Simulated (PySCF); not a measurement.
Isomers of C7H3MoNO5 (singlet state), from PBE0-D3(BJ)/def2-SVP geometry optimisation, gas phase, def2 core potentials past Kr (PySCF 2.14.0). One conformer each, no zero-point energy, no frequencies.

Question: Which isomer lies lower at this level?
A. `CC#[N]->[Mo](<-[C-]#[O+])(<-[C-]#[O+])(<-[C-]#[O+])(<-[C-]#[O+])<-[C-]#[O+]` (Mo(NCMe)(CO)5): A = 590.9, B = 432.2, C = 432.0 MHz, dipole 7.70 D
B. Mo(CNMe)(CO)5, `C[N+]#[C-]->[Mo](<-[C-]#[O+])(<-[C-]#[O+])(<-[C-]#[O+])(<-[C-]#[O+])<-[C-]#[O+]`: A = 590.7, B = 433.5, C = 433.5 MHz, dipole 6.04 D

Answer: A. That is Mo(NCMe)(CO)5 (`CC#[N]->[Mo](<-[C-]#[O+])(<-[C-]#[O+])(<-[C-]#[O+])(<-[C-]#[O+])<-[C-]#[O+]`), 7.9 kcal/mol below the other.

| SMILES | mapped SMILES | E (Eh) | relative (kcal/mol) | relative (kJ/mol) | dipole (D) |
| --- | --- | --- | --- | --- | --- |
| CC#[N]->[Mo](<-[C-]#[O+])(<-[C-]#[O+])(<-[C-]#[O+])(<-[C-]#[O+])<-[C-]#[O+] | – | -766.46048 | 0.0 | 0.0 | 7.70 |
| C[N+]#[C-]->[Mo](<-[C-]#[O+])(<-[C-]#[O+])(<-[C-]#[O+])(<-[C-]#[O+])<-[C-]#[O+] | – | -766.44788 | 7.9 | 33.1 | 6.04 |

Timing: of two timed runs behind this (PBE0-D3(BJ)/def2-SVP geometry optimisation; inputs of 17 atoms), the shorter took 2.5 min of wall time and the longer 2.8 min, on 2 threads of AMD EPYC 9R45 or Intel Xeon 6975P-C. The hosts were shared with other jobs.
